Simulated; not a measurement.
Dynamic dipole polarisability and lines of the rubidium ion Rb25+, [Ne] 3s2. Method: scalar-relativistic Kohn-Sham, LB94 model potential, spin-polarised, spherical densities, finite nucleus; Fermi nuclear charge, rms radius of each element as measured or else 0.836 A^(1/3) + 0.57 fm; computed with a radial shooting solver on a logarithmic mesh with Libxc functionals. Time-dependent linear response with the Hartree and adiabatic LDA kernel, continuum included through the Sternheimer equations, no spin-orbit coupling, so fine structure and intercombination lines are absent. Lines are the poles of the dipole polarisability below minus the highest occupied eigenvalue, found on a grid refined at the orbital gaps; the lowest seven at most are given, and weak or close lines can be missed. The first line takes the name of the lowest orbital gap if no other gap lies below it; otherwise a line is named after a gap within 0.6 % of it, if that gap stands alone.

| photon energy (eV) | alpha (bohr^3) |
|---|---|
| 0 | 0.06629 |
| 20.448 | 0.07061 |
| 143.13 | -0.02743 |
| 265.82 | -0.003616 |
| 388.50 | 0.0006144 |
| 511.19 | 0.003990 |
| 633.88 | -0.01175 |
| 756.56 | -0.0003187 |
| 879.25 | -0.001778 |
| 1001.9 | -0.0003254 |
| 1124.6 | 0.003023 |

Lines (eV, oscillator strength): 81.115 (15.28 nm, 3s-3p), f = 0.566; 606.80 (2.043 nm, 3s-4p), f = 0.571; 846.33 (1.465 nm, 3s-5p), f = 0.165; 972.16 (1.275 nm, 3s-6p), f = 0.0739; 1046.6 (1.185 nm, 3s-7p), f = 0.0404; 1094.3 (1.133 nm, 3s-8p), f = 0.0247; 1126.7 (1.100 nm, unassigned), f = 0.0164. Higher lines, where found, are left out when the end of the mesh affects them. Those listed give 98 % of the static polarisability (sum of f/w^2). Orbital energy gaps for comparison: 3s-3p 66.712 eV; 3s-4p 607.51 eV; 3s-5p 846.47 eV; 3s-6p 972.15 eV; 3s-7p 1046.5 eV.

Run time: the run behind this took 4.4 s on one thread (processor not recorded).
